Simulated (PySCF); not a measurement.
C₆ coefficients of unlike pairs at PBE0

Calculated with PySCF 2.14 from the dipole response of each species, C₆(A,B) = (3/π) ∫ α_A(iu) α_B(iu) du, in atomic units, from isotropic polarisabilities. For ions this is the dispersion term alone; charge-induced terms of lower order in 1/R come first.

```csv
species,configuration,basis,relativity,α (bohr³),C₆ (like pair)
Ir,[Xe] 4f14 5d7 6s2 (4F),def2-QZVPPD with the def2 core potential (60 electrons) (7s5p4d4f2g),core potential,50.23,549.1
Cr³⁺,[Ar] 3d3 (4F),aug-cc-pVDZ-DK (7s6p4d2f),spin-free X2C,1.929,4.597
Cu³⁺,[Ar] 3d8 (3F),aug-cc-pVQZ-PP with ECP10MDF (7s7p6d4f3g2h),core potential,1.540,3.488
Ra⁺,[Rn] 7s1 (2S),aug-cc-pVTZ-X2C (10s9p7d4f),spin-free X2C,115.1,1327
```

Task: Estimate C₆ for Ra⁺ with Cr³⁺.

Result: The integral gives 50.84. The combination rule 2 C_A C_B / (C_A α_B/α_A + C_B α_A/α_B) gives 41.15 and the geometric mean 78.10.

No spin-orbit coupling is included.

The other pairs:

```
      pair     C₆
   Ra⁺, Ir  814.0
 Ra⁺, Cu³⁺  41.73
  Cu³⁺, Ir  32.83
Cu³⁺, Cr³⁺  3.979
  Cr³⁺, Ir  39.70
```
